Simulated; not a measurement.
All-electron atom: Fr11+ in [Xe] 4f14 5d8. Method: Dirac Kohn-Sham, PBE, spin-unpolarised, spherical densities, finite nucleus; open shells fill j = l - 1/2 first; Fermi nuclear charge, rms radius 5.6951 fm; computed with a radial shooting solver on a logarithmic mesh with Libxc functionals.

Radial electron density D(r) = 4 pi r^2 rho(r):

r (bohr)  D(r) (e/bohr)
0.002097          44.54
0.002422          52.59
0.002797          61.56
0.00323           71.32
0.003731          81.68
0.004309          92.32
0.004976          102.8
0.005701          112.0
0.006584          120.4
0.007604          126.7
0.008781          130.4
0.01014           131.1
0.01171           129.0
0.01353           124.7
0.01562           119.8
0.01804           116.2
0.02083           115.9
0.02406           120.7
0.02757           130.0
0.03184           143.3
0.03677           156.4
0.04246           164.8
0.04904           164.8
0.05664           156.1
0.06541           143.3
0.07554           133.8
0.08724           134.2
0.1007            144.4
0.1154            155.6
0.1333            157.8
0.154             143.5
0.1778            118.8
0.2053            98.61
0.2371            94.40
0.2739            103.3
0.3163            110.6
0.3653            103.4
0.4218            82.26
0.4872            58.11
0.5582            41.99
0.6446            34.03
0.7444            30.64
0.8597            26.40
0.9929            19.69
1.147             12.22
1.324             6.188
1.529             2.520
1.766            0.8067
2.04             0.1954
2.337           0.03788
2.699          0.004596
3.117         0.0003589

D(r) has 4 maxima, at r = 0.00974, 0.0456, 0.127, 0.319 bohr, and minima at 0.0195, 0.0805, 0.228 bohr, inside which lie 2.05, 10.94, 30.11 electrons.

The calculation behind this took 0.14 s of wall time on one thread (processor not recorded).
